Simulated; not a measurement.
Geometry (Å), basis aug-cc-pVDZ:
```xyz
11

C     -1.79944    -0.19555    -0.30553
C     -0.51248    -0.03503     0.50256
C      0.78164     0.06731    -0.37023
O      1.90549     0.20654     0.30823
H     -1.75734    -1.09874    -0.92417
H     -1.93721     0.65229    -0.98554
H     -2.69584    -0.26564     0.32170
H     -0.55987     0.86668     1.12501
H     -0.38022    -0.88223     1.18631
H      0.54328     0.91191    -1.10595
H      0.72499    -0.85699    -1.04395
```

Output of a run of the program:

```
WARN dft: RAYON_NUM_THREADS=4 ignored (pool sized by the plan → 4); use --threads N
Functional definition: HF
integrals: 0.47 GiB planned
1520 factors; integrals over basis functions are off by at most 7.1e-4 eV
mean field: 0.68 GiB planned
mean field evaluation 1: about -5235.6888 eV, gradient 3.2e1 eV
mean field evaluation 2: about -5235.7034 eV, gradient 3.2e1 eV
mean field evaluation 4: about -5238.4971 eV, gradient 5.1e0 eV
mean field evaluation 8: about -5238.5676 eV, gradient 2.7e-1 eV
mean field evaluation 16: about -5238.4785 eV, gradient 5.1e0 eV
mean field -5238.56796183 eV, -192.5138217682 hartree, gradient 9.5e-6 eV, S^2 0.000000; 0 other end points of the search recorded, 0 dependent functions left out
4 core orbitals not correlated
reference -5238.56796183 eV, -192.5138217682 hartree; 13, 13 occupied and 138, 138 virtual orbitals, 1520 factors
densities: 3.01 GiB planned
second order -18.39880937 eV of doubles, -0.00000000 eV of singles
coupled cluster: 1.56 GiB planned
cycle   1  -18.87106436 eV  change   -4.7e-1 eV  update   1.2e-1
cycle   2  -19.33462158 eV  change   -4.6e-1 eV  update   4.4e-2
cycle   3  -19.49996751 eV  change   -1.7e-1 eV  update   2.9e-2
cycle   4  -19.52009084 eV  change   -2.0e-2 eV  update   1.0e-2
cycle   5  -19.51345460 eV  change    6.6e-3 eV  update   7.1e-3
cycle   6  -19.51229712 eV  change    1.2e-3 eV  update   3.7e-3
cycle   7  -19.51298926 eV  change   -6.9e-4 eV  update   2.1e-3
cycle   8  -19.51302717 eV  change   -3.8e-5 eV  update   1.2e-3
cycle   9  -19.51278503 eV  change    2.4e-4 eV  update   5.6e-4
cycle  10  -19.51301026 eV  change   -2.3e-4 eV  update   3.0e-4
cycle  11  -19.51308655 eV  change   -7.6e-5 eV  update   1.8e-4
cycle  12  -19.51301548 eV  change    7.1e-5 eV  update   1.0e-4
cycle  13  -19.51293695 eV  change    7.9e-5 eV  update   5.2e-5
cycle  14  -19.51293856 eV  change   -1.6e-6 eV  update   2.6e-5
cycle  15  -19.51292128 eV  change    1.7e-5 eV  update   1.3e-5
cycle  16  -19.51291094 eV  change    1.0e-5 eV  update   6.2e-6
perturbative correction -0.68920616 eV, -0.0253278591 hartree
the calculation of the forces begins
Total energy: -5258.77007892 eV, -193.2562358778 hartree
Atom 0 at    -1.799439    -0.195550    -0.305532 Å, force     0.088477     0.008439    -0.018517 eV/Å
Atom 1 at    -0.512483    -0.035027     0.502562 Å, force     0.139276     0.010901    -0.097164 eV/Å
Atom 2 at     0.781642     0.067314    -0.370233 Å, force    -1.102410    -0.135099    -0.623612 eV/Å
Atom 3 at     1.905488     0.206538     0.308226 Å, force     1.224468     0.150212     0.697073 eV/Å
Atom 4 at    -1.757344    -1.098739    -0.924167 Å, force     0.011018    -0.401386    -0.261934 eV/Å
Atom 5 at    -1.937212     0.652293    -0.985542 Å, force    -0.068849     0.376128    -0.289186 eV/Å
Atom 6 at    -2.695844    -0.265644     0.321703 Å, force    -0.355623    -0.026648     0.281925 eV/Å
Atom 7 at    -0.559874     0.866681     1.125013 Å, force    -0.022351     0.401681     0.257727 eV/Å
Atom 8 at    -0.380223    -0.882234     1.186314 Å, force     0.057843    -0.379009     0.285091 eV/Å
Atom 9 at     0.543283     0.911907    -1.105954 Å, force    -0.005863     0.191491    -0.122505 eV/Å
Atom 10 at     0.724986    -0.856986    -1.043952 Å, force     0.034014    -0.196710    -0.108898 eV/Å
Dipole moment:    -1.362871    -0.145410    -0.154461 e Å
```

Question: Write an input that produces this run.

Answer: Several could match; the one computed here: 
Input:
```yaml
crystal:
  periodic: [false, false, false]
  atoms:
    - {symbol: C, position_ang: [-1.79943925, -0.19554981, -0.30553247]}
    - {symbol: C, position_ang: [-0.51248260, -0.03502748, 0.50256221]}
    - {symbol: C, position_ang: [0.78164241, 0.06731417, -0.37023331]}
    - {symbol: O, position_ang: [1.90548821, 0.20653768, 0.30822573]}
    - {symbol: H, position_ang: [-1.75734433, -1.09873935, -0.92416679]}
    - {symbol: H, position_ang: [-1.93721244, 0.65229267, -0.98554235]}
    - {symbol: H, position_ang: [-2.69584437, -0.26564432, 0.32170343]}
    - {symbol: H, position_ang: [-0.55987408, 0.86668066, 1.12501284]}
    - {symbol: H, position_ang: [-0.38022345, -0.88223410, 1.18631418]}
    - {symbol: H, position_ang: [0.54328338, 0.91190750, -1.10595370]}
    - {symbol: H, position_ang: [0.72498623, -0.85698583, -1.04395209]}
basis:
  gaussian:
    orbitals: aug-cc-pVDZ
total_charge: -1
magnetization: {spin_polarized: false}
correlation: {method: ccsd_t, electrons: outside_noble_gas}
output: {forces: true}
```
